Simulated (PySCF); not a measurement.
PySCF input file for 1,3-thiazole-2-carbaldehyde (C4H3NOS), SMILES O=Cc1nccs1, PBE/def2-TZVP. Coordinates come from a PBE0-D3(BJ)/def2-SVP optimisation. The values are those of a single conformer.

```python
import numpy as np
from pyscf import gto, scf, dft, lo
from pyscf.data import radii
from pyscf.prop.polarizability import rks as pol

mol = gto.M(
    atom='''
    O    -0.30257517   -2.61060169    0.00000000
    C     0.60740746   -1.82146559    0.00000000
    C     0.42441181   -0.36210476    0.00000000
    N     1.40260059    0.50266527    0.00000000
    C     0.92436853    1.76990671    0.00000000
    C    -0.44801049    1.87926055    0.00000000
    S    -1.16835780    0.33082763    0.00000000
    H     1.68173347   -2.12453855    0.00000000
    H     1.61397804    2.61591382    0.00000000
    H    -1.04865328    2.78795792    0.00000000
    ''',
    basis='def2-TZVP',
    charge=0,
    spin=0,
    symmetry=True,
    max_memory=1600,
    verbose=4,
)
mf = dft.RKS(mol, xc='pbe').density_fit(auxbasis='def2-universal-jkfit')
mf.grids.level = 3
mf.conv_tol = 1e-10
mf.max_cycle = 100
mf.kernel()
mf.analyze()

# [left out here: the lines that compute and print the populations, bond orders and multipoles]
```

Output:

```
PySCF version 2.14.0

[INPUT] verbose = 4
[INPUT] num. atoms = 10
[INPUT] num. electrons = 58
[INPUT] charge = 0
[INPUT] spin (= nelec alpha-beta = 2S) = 0
[INPUT] symmetry True subgroup None
[INPUT] Mole.unit = angstrom
[INPUT] Symbol           X                Y                Z      unit          X                Y                Z       unit  Magmom
[INPUT]  1 O     -0.302575170000  -2.610601690000   0.000000000000 AA   -0.571784203394  -4.933322214427   0.000000000000 Bohr   0.0
[INPUT]  2 C      0.607407460000  -1.821465590000   0.000000000000 AA    1.147833745418  -3.442071110419   0.000000000000 Bohr   0.0
[INPUT]  3 C      0.424411810000  -0.362104760000   0.000000000000 AA    0.802022084931  -0.684278824801   0.000000000000 Bohr   0.0
[INPUT]  4 N      1.402600590000   0.502665270000   0.000000000000 AA    2.650530977253   0.949899692631   0.000000000000 Bohr   0.0
[INPUT]  5 C      0.924368530000   1.769906710000   0.000000000000 AA    1.746803359867   3.344638947930   0.000000000000 Bohr   0.0
[INPUT]  6 C     -0.448010490000   1.879260550000   0.000000000000 AA   -0.846617127032   3.551287756200   0.000000000000 Bohr   0.0
[INPUT]  7 S     -1.168357800000   0.330827630000   0.000000000000 AA   -2.207876257499   0.625173615139   0.000000000000 Bohr   0.0
[INPUT]  8 H      1.681733470000  -2.124538550000   0.000000000000 AA    3.178015672814  -4.014796000581   0.000000000000 Bohr   0.0
[INPUT]  9 H      1.613978040000   2.615913820000   0.000000000000 AA    3.049976466662   4.943360685265   0.000000000000 Bohr   0.0
[INPUT] 10 H     -1.048653280000   2.787957920000   0.000000000000 AA   -1.981667498827   5.268476915612   0.000000000000 Bohr   0.0

nuclear repulsion = 333.551268901698
point group symmetry = Cs
symmetry origin: [1.95488909e-09 3.25814822e-09 0.00000000e+00]
symmetry axis x: [ 1.00000000e+00 -1.57672077e-10  0.00000000e+00]
symmetry axis y: [1.57672077e-10 1.00000000e+00 0.00000000e+00]
symmetry axis z: [0. 0. 1.]
[...]
MO #234 (A' #159), energy= 9.27566318995663 occ= 0
MO #235 (A' #160), energy= 20.057388851798 occ= 0
MO #236 (A' #161), energy= 21.8562297707249 occ= 0
MO #237 (A' #162), energy= 22.375265678208 occ= 0
MO #238 (A' #163), energy= 22.5126282792797 occ= 0
MO #239 (A' #164), energy= 22.5884017693899 occ= 0
MO #240 (A' #165), energy= 31.9973906988889 occ= 0
MO #241 (A' #166), energy= 43.3873215983619 occ= 0
 ** Mulliken pop on meta-lowdin orthogonal AOs  **
 ** Mulliken pop  **
pop of  0 O 1s            1.99993
pop of  0 O 2s            1.68382
pop of  0 O 3s            0.00922
pop of  0 O 4s            0.00053
pop of  0 O 5s            0.00005
pop of  0 O 2px           1.63430
pop of  0 O 2py           1.69422
pop of  0 O 2pz           1.31320
pop of  0 O 3px           0.00475
pop of  0 O 3py           0.00449
pop of  0 O 3pz           0.00147
pop of  0 O 4px           0.00010
pop of  0 O 4py           0.00025
pop of  0 O 4pz           0.00005
pop of  0 O 3dxy          0.00676
pop of  0 O 3dyz          0.00135
pop of  0 O 3dz^2         0.00238
pop of  0 O 3dxz          0.00164
pop of  0 O 3dx2-y2       0.00240
pop of  0 O 4dxy          0.00046
pop of  0 O 4dyz          0.00002
pop of  0 O 4dz^2         0.00019
pop of  0 O 4dxz          0.00004
pop of  0 O 4dx2-y2       0.00011
pop of  0 O 4f-3          0.00043
pop of  0 O 4f-2          0.00011
pop of  0 O 4f-1          0.00011
pop of  0 O 4f+0          0.00004
pop of  0 O 4f+1          0.00015
pop of  0 O 4f+2          0.00000
pop of  0 O 4f+3          0.00026
pop of  1 C 1s            1.99986
pop of  1 C 2s            0.96611
pop of  1 C 3s            0.00900
pop of  1 C 4s            0.00109
pop of  1 C 5s            0.00020
pop of  1 C 2px           1.01336
pop of  1 C 2py           0.94234
pop of  1 C 2pz           0.78970
pop of  1 C 3px           0.01154
pop of  1 C 3py           0.01358
pop of  1 C 3pz           0.00146
pop of  1 C 4px           0.00132
pop of  1 C 4py           0.00124
pop of  1 C 4pz           0.00006
pop of  1 C 3dxy          0.00169
pop of  1 C 3dyz          0.00153
pop of  1 C 3dz^2         0.00149
pop of  1 C 3dxz          0.00159
pop of  1 C 3dx2-y2       0.00523
pop of  1 C 4dxy          0.00081
pop of  1 C 4dyz          0.00017
pop of  1 C 4dz^2         0.00010
pop of  1 C 4dxz          0.00010
pop of  1 C 4dx2-y2       0.00045
pop of  1 C 4f-3          0.00108
pop of  1 C 4f-2          0.00011
pop of  1 C 4f-1          0.00053
pop of  1 C 4f+0          0.00041
pop of  1 C 4f+1          0.00083
pop of  1 C 4f+2          0.00002
pop of  1 C 4f+3          0.00077
pop of  2 C 1s            1.99986
pop of  2 C 2s            1.01696
pop of  2 C 3s            0.00563
pop of  2 C 4s            0.00144
pop of  2 C 5s            0.00017
pop of  2 C 2px           0.92870
pop of  2 C 2py           1.01393
pop of  2 C 2pz           1.06035
pop of  2 C 3px           0.00955
pop of  2 C 3py           0.00454
pop of  2 C 3pz           0.00228
pop of  2 C 4px           0.00153
pop of  2 C 4py           0.00178
pop of  2 C 4pz           0.00041
pop of  2 C 3dxy          0.00198
pop of  2 C 3dyz          0.00147
pop of  2 C 3dz^2         0.00280
pop of  2 C 3dxz          0.00198
pop of  2 C 3dx2-y2       0.00288
pop of  2 C 4dxy          0.00079
pop of  2 C 4dyz          0.00011
pop of  2 C 4dz^2         0.00041
pop of  2 C 4dxz          0.00021
pop of  2 C 4dx2-y2       0.00053
pop of  2 C 4f-3          0.00107
pop of  2 C 4f-2          0.00005
pop of  2 C 4f-1          0.00094
pop of  2 C 4f+0          0.00083
pop of  2 C 4f+1          0.00075
pop of  2 C 4f+2          0.00012
pop of  2 C 4f+3          0.00043
pop of  3 N 1s            1.99989
pop of  3 N 2s            1.39127
pop of  3 N 3s            0.00890
pop of  3 N 4s            0.00047
pop of  3 N 5s            0.00004
pop of  3 N 2px           1.52665
pop of  3 N 2py           1.12671
pop of  3 N 2pz           1.13079
pop of  3 N 3px           0.00765
pop of  3 N 3py           0.00567
pop of  3 N 3pz           0.00146
pop of  3 N 4px           0.00068
pop of  3 N 4py           0.00055
pop of  3 N 4pz           0.00006
pop of  3 N 3dxy          0.00348
pop of  3 N 3dyz          0.00054
pop of  3 N 3dz^2         0.00361
pop of  3 N 3dxz          0.00247
pop of  3 N 3dx2-y2       0.00187
pop of  3 N 4dxy          0.00018
pop of  3 N 4dyz          0.00006
pop of  3 N 4dz^2         0.00039
pop of  3 N 4dxz          0.00007
pop of  3 N 4dx2-y2       0.00016
pop of  3 N 4f-3          0.00037
pop of  3 N 4f-2          0.00002
pop of  3 N 4f-1          0.00020
pop of  3 N 4f+0          0.00014
pop of  3 N 4f+1          0.00024
pop of  3 N 4f+2          0.00004
pop of  3 N 4f+3          0.00040
pop of  4 C 1s            1.99985
pop of  4 C 2s            0.98001
pop of  4 C 3s            0.00516
pop of  4 C 4s            0.00087
pop of  4 C 5s            0.00013
pop of  4 C 2px           1.02512
pop of  4 C 2py           0.98180
pop of  4 C 2pz           1.02123
pop of  4 C 3px           0.00816
pop of  4 C 3py           0.00688
pop of  4 C 3pz           0.00199
pop of  4 C 4px           0.00086
pop of  4 C 4py           0.00089
pop of  4 C 4pz           0.00018
pop of  4 C 3dxy          0.00151
pop of  4 C 3dyz          0.00163
pop of  4 C 3dz^2         0.00208
pop of  4 C 3dxz          0.00069
pop of  4 C 3dx2-y2       0.00275
pop of  4 C 4dxy          0.00074
pop of  4 C 4dyz          0.00005
pop of  4 C 4dz^2         0.00024
pop of  4 C 4dxz          0.00007
pop of  4 C 4dx2-y2       0.00010
pop of  4 C 4f-3          0.00025
pop of  4 C 4f-2          0.00005
pop of  4 C 4f-1          0.00071
pop of  4 C 4f+0          0.00038
pop of  4 C 4f+1          0.00055
pop of  4 C 4f+2          0.00002
pop of  4 C 4f+3          0.00079
pop of  5 C 1s            1.99986
pop of  5 C 2s            1.05429
pop of  5 C 3s            0.00432
pop of  5 C 4s            0.00101
pop of  5 C 5s            0.00006
pop of  5 C 2px           1.06048
pop of  5 C 2py           1.04653
pop of  5 C 2pz           1.07357
pop of  5 C 3px           0.00469
pop of  5 C 3py           0.00442
pop of  5 C 3pz           0.00312
pop of  5 C 4px           0.00122
pop of  5 C 4py           0.00087
pop of  5 C 4pz           0.00031
pop of  5 C 3dxy          0.00188
pop of  5 C 3dyz          0.00179
pop of  5 C 3dz^2         0.00326
pop of  5 C 3dxz          0.00063
pop of  5 C 3dx2-y2       0.00197
pop of  5 C 4dxy          0.00051
pop of  5 C 4dyz          0.00013
pop of  5 C 4dz^2         0.00031
pop of  5 C 4dxz          0.00018
pop of  5 C 4dx2-y2       0.00023
pop of  5 C 4f-3          0.00007
pop of  5 C 4f-2          0.00009
pop of  5 C 4f-1          0.00093
pop of  5 C 4f+0          0.00066
pop of  5 C 4f+1          0.00066
pop of  5 C 4f+2          0.00004
pop of  5 C 4f+3          0.00141
pop of  6 S 1s            1.99999
pop of  6 S 2s            1.99960
pop of  6 S 3s            1.68256
pop of  6 S 4s            0.00430
pop of  6 S 5s            0.00024
pop of  6 S 2px           1.99983
pop of  6 S 2py           1.99980
pop of  6 S 2pz           1.99985
pop of  6 S 3px           1.33546
pop of  6 S 3py           1.01949
pop of  6 S 3pz           1.55731
pop of  6 S 4px           0.00496
pop of  6 S 4py           0.01191
pop of  6 S 4pz           0.00249
pop of  6 S 5px           0.00058
pop of  6 S 5py           0.00190
pop of  6 S 5pz           0.00014
pop of  6 S 6px           0.00008
pop of  6 S 6py           0.00019
pop of  6 S 6pz           0.00005
pop of  6 S 3dxy          0.00794
pop of  6 S 3dyz          0.00992
pop of  6 S 3dz^2         0.00669
pop of  6 S 3dxz          0.00579
pop of  6 S 3dx2-y2       0.00663
pop of  6 S 4dxy          0.00132
pop of  6 S 4dyz          0.00013
pop of  6 S 4dz^2         0.00005
pop of  6 S 4dxz          0.00005
pop of  6 S 4dx2-y2       0.00132
pop of  6 S 4f-3          0.00029
pop of  6 S 4f-2          0.00011
pop of  6 S 4f-1          0.00023
pop of  6 S 4f+0          0.00034
pop of  6 S 4f+1          0.00047
pop of  6 S 4f+2          0.00008
pop of  6 S 4f+3          0.00014
pop of  7 H 1s            0.89551
pop of  7 H 2s            0.00701
pop of  7 H 3s            0.00352
pop of  7 H 2px           0.00087
pop of  7 H 2py           0.00049
pop of  7 H 2pz           0.00002
pop of  8 H 1s            0.84929
pop of  8 H 2s            0.00596
pop of  8 H 3s            0.00317
pop of  8 H 2px           0.00047
pop of  8 H 2py           0.00048
pop of  8 H 2pz           0.00019
pop of  9 H 1s            0.83544
pop of  9 H 2s            0.00575
pop of  9 H 3s            0.00324
pop of  9 H 2px           0.00026
pop of  9 H 2py           0.00056
pop of  9 H 2pz           0.00020
 [note: PySCF takes these on meta-Lowdin orbitals]
 ** Mulliken atomic charges  **
charge of    0O =     -0.36284
charge of    1C =      0.23223
charge of    2C =     -0.06447
charge of    3N =     -0.21502
charge of    4C =     -0.04573
charge of    5C =     -0.26951
charge of    6S =      0.33779
charge of    7H =      0.09258
charge of    8H =      0.14044
charge of    9H =      0.15454
Dipole moment(X, Y, Z, Debye): -0.17454,  3.24280,  0.00000
Mulliken charges [-0.2244  0.0205  0.1004 -0.1361 -0.0883 -0.104   0.0705  0.0817  0.1308
  0.1489] spin [0. 0. 0. 0. 0. 0. 0. 0. 0. 0.]
lowdin charges [ 0.1439 -0.3259 -0.4846  0.1601 -0.2725 -0.3966  0.7752  0.1232  0.1416
  0.1356] spin [0. 0. 0. 0. 0. 0. 0. 0. 0. 0.]
meta_lowdin charges [-0.3628  0.2322 -0.0645 -0.215  -0.0457 -0.2695  0.3378  0.0926  0.1404
  0.1545] spin [0. 0. 0. 0. 0. 0. 0. 0. 0. 0.]
IAO charges [-0.3737  0.2205 -0.0809 -0.247  -0.0613 -0.331   0.3975  0.119   0.1716
  0.1853] spin [0. 0. 0. 0. 0. 0. 0. 0. 0. 0.]
bond order O1-C2: Mayer 2.147, Wiberg (Lowdin) 2.728
bond order O1-C3: Mayer -0.086, Wiberg (Lowdin) 0.206
bond order C2-C3: Mayer 0.940, Wiberg (Lowdin) 1.306
bond order C2-N4: Mayer 0.021, Wiberg (Lowdin) 0.184
bond order C3-N4: Mayer 1.589, Wiberg (Lowdin) 1.859
bond order C3-C5: Mayer 0.042, Wiberg (Lowdin) 0.359
bond order N4-C5: Mayer 1.368, Wiberg (Lowdin) 1.641
bond order C3-C6: Mayer 0.056, Wiberg (Lowdin) 0.289
bond order N4-C6: Mayer 0.008, Wiberg (Lowdin) 0.229
bond order C5-C6: Mayer 1.574, Wiberg (Lowdin) 1.769
bond order C2-S7: Mayer 0.035, Wiberg (Lowdin) 0.154
bond order C3-S7: Mayer 1.235, Wiberg (Lowdin) 1.482
bond order N4-S7: Mayer 0.104, Wiberg (Lowdin) 0.257
bond order C5-S7: Mayer 0.120, Wiberg (Lowdin) 0.297
bond order C6-S7: Mayer 1.291, Wiberg (Lowdin) 1.618
bond order C2-H8: Mayer 0.972, Wiberg (Lowdin) 0.848
bond order C5-H9: Mayer 0.952, Wiberg (Lowdin) 0.851
bond order C6-H10: Mayer 0.925, Wiberg (Lowdin) 0.875
dipole / D [-0.1745  3.2428  0.    ] traceless quadrupole (Buckingham) / D A [[-0.4763 -6.0342  0.    ]
 [-6.0342  1.1517  0.    ]
 [ 0.      0.     -0.6755]]
ESP charges [-0.395   0.288   0.3057 -0.4962  0.1865 -0.3375  0.0751  0.0415  0.107
  0.2249]
Isotropic polarizability 74.3463253747
Polarizability anisotropy 54.5598294556
```

The run converged.

Cost: about 3 core-minutes (a rough figure).
